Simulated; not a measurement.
Values are calculated unless marked as measured or tabulated.
All-electron atom: Ba47+ in [He] 2s2 2p5.

Code: a radial shooting solver on a logarithmic mesh with Libxc functionals. Model: Dirac Kohn-Sham, BLYP, spin-unpolarised, spherical densities, finite nucleus; open shells fill j = l - 1/2 first; Fermi nuclear charge, rms radius 4.8378 fm.

Energy parts (eV):
part                      energy
total                 -155538.68
kinetic                168857.11
electron-nucleus      -335186.31
Hartree                 13227.45
exchange-correlation    -2436.93

Orbitals (lengths in bohr, moments of r in powers of bohr; <r^-3> diverges for s and p1/2; r(max) is where P^2 peaks; r(90%) holds 90 % of the orbital's charge):
orbital	occ.	eigenvalue (eV)	<r^4>	r(max)	<r^-3>	r(90%)
1s1/2	2	-40804.33	2.057e-06	0.01641	-	0.0460
2s1/2	2	-9137.167	0.0003041	0.09173	-	0.165
2p1/2	2	-8869.375	0.0001877	0.06983	-	0.146
2p3/2	3	-8463.615	0.0002274	0.07470	6680	0.153
3s1/2	0	-3830.723	0.008178	0.2435	-	0.373
3p1/2	0	-3735.883	0.006909	0.2270	-	0.359
3p3/2	0	-3628.941	0.007828	0.2358	1810	0.371

The highest occupied level is 2p3/2 at -8463.6 eV. The electron density at the nucleus is 3.162e+05 e/bohr^3. For comparison, the ionisation energy in NIST's Atomic Spectra Database is 8565 eV (theoretical). In exact Kohn-Sham theory the highest level is minus the ionisation energy, but local and semilocal functionals leave it too shallow, through self-interaction and a potential that decays too fast; potentials with the right tail come closer. The density falls to 0.001 e/bohr^3 at r = 0.41 bohr.

Beside tabulated values, note that spin-unpolarised runs miss the spin-polarisation part of the exchange energy of open shells.

Timing: the run behind this took 0.04 s of wall time on one thread (processor not recorded).
